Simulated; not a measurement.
An input meant for InCl2F (charge 0, triplet; atoms displaced at random, 0.03 Å in each coordinate).

```yaml
crystal:
  periodic: [false, false, false]
  atoms:
    - {symbol: In, position_ang: [-0.003288, -0.047388, -0.002395]}
    - {symbol: Cl, position_ang: [2.247262, -0.125895, 0.015994]}
    - {symbol: Cl, position_ang: [-1.229643, 1.918381, -0.040587]}
    - {symbol: F, position_ang: [-0.985273, -1.718781, 0.016118]}
basis:
  gaussian: {orbitals: def2-mTZVP}
magnetization: {spin_polarized: true, initial_magnetization: 2}
hamiltonian: {xc: {name: HF}}
correlation: {method: mp2, frozen_orbitals: {In: 9}}
accuracy: high
scf: {omitted_lower_state_checks: [starts]}
```

```sh
$ dft run in.yaml --threads 4 --pin off --events-out ev --progress --plain --max-ram 3916MiB
```

(1) Predict how the program answers.

## Answers

(1) The program refused the input. Frozen orbitals are typed for one element alone, and the program wants a count for each (the count typed has to fit that element's core, too).
```
Functional definition: HF
Error: "frozen_orbitals" has no count for Cl
```

Time and hardware: the run behind this (4 atoms in its input) lasted 0.1 s of wall time on 4 threads of Intel Xeon at 2.7 GHz. The host was shared, and the program was a development build.
